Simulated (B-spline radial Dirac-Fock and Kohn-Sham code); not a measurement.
**Fr¹⁰⁺: scattering cross sections and density moments**

System: Fr¹⁰⁺, configuration 1s2 2s2 2p6 3s2 3p6 3d10 4s2 4p6 4d10 4f14 5s2 5p6 5d9.

Input file task.json (cfg lists n, l and occupation; rrms is the nuclear radius in fm):

```json
{"items": [{
  "Z": 87,
  "q": 10,
  "cfg": [[1, 0, 2], [2, 0, 2], [2, 1, 6], [3, 0, 2], [3, 1, 6], [3, 2, 10], [4, 0, 2], [4, 1, 6], [4, 2, 10], [4, 3, 14], [5, 0, 2], [5, 1, 6], [5, 2, 9]],
  "A": 223,
  "rrms": 5.6951,
  "do": ["scatter"],
  "s": [0.0, 0.08, 0.09, 0.1, 0.12, 0.14, 0.17, 0.19, 0.23, 0.27, 0.31, 0.37, 0.43, 0.5, 0.59, 0.69, 0.81, 0.95, 1.11, 1.3, 1.52, 1.78, 2.09],
  "pz": [0, 0.1, 0.2, 0.3, 0.4, 0.5, 0.6, 0.8, 1.0, 1.2, 1.4, 1.6, 1.8, 2.0, 2.5, 3.0, 4.0, 5.0, 7.0, 10.0, 15.0, 20.0, 30.0, 40.0, 60.0, 100.0],
  "hv_scatter": [1000, 2000, 8047.8, 10000, 30000, 100000, 200000, 1000000]
}]}
```

Command: `python xray_run.py task.json out`

Level of theory: relativistic Hartree-Fock (Dirac-Fock) wave functions, averaged over the configuration; a B-spline atomic structure program.

```
Sum of ⟨r⟩                          : 30.97 bohr
Sum of ⟨r²⟩                         : 21.78 bohr²
Sum of ⟨1/r⟩                        : 707.63 per bohr
Langevin diamagnetic susceptibility : -17.3 × 10⁻⁶ cm³/mol
Lamb shielding (α²/3)Σ⟨1/r⟩         : 12560 ppm
```

Coherent scattering is the Thomson cross section weighted by f₀², without anomalous dispersion; incoherent scattering is Klein-Nishina weighted by S. The Lamb formula is the non-relativistic shielding expression. Electron correlation is left out. A dash stands where the photon energy is too low for the impulse approximation behind that column.

| hν (keV) | coherent (b) | incoherent (b) | incoherent per electron (b) |
| --- | --- | --- | --- |
| 1 | 3892 | – | – |
| 2 | 3743 | 1.111 | 0.0144 |
| 8.0478 | 2248 | 8.664 | 0.113 |
| 10 | 1893 | 10.92 | 0.142 |
| 30 | 541.6 | 23.82 | 0.309 |
| 100 | 85.28 | 31.00 | 0.403 |
| 200 | 25.31 | 28.53 | 0.371 |
| 1000 | 1.226 | 16.06 | 0.209 |

Incoherent scattering overtakes coherent scattering between 100 and 200 keV.

Values without a named source are computed, but for edge energies of neutral atoms, which are taken from tables.
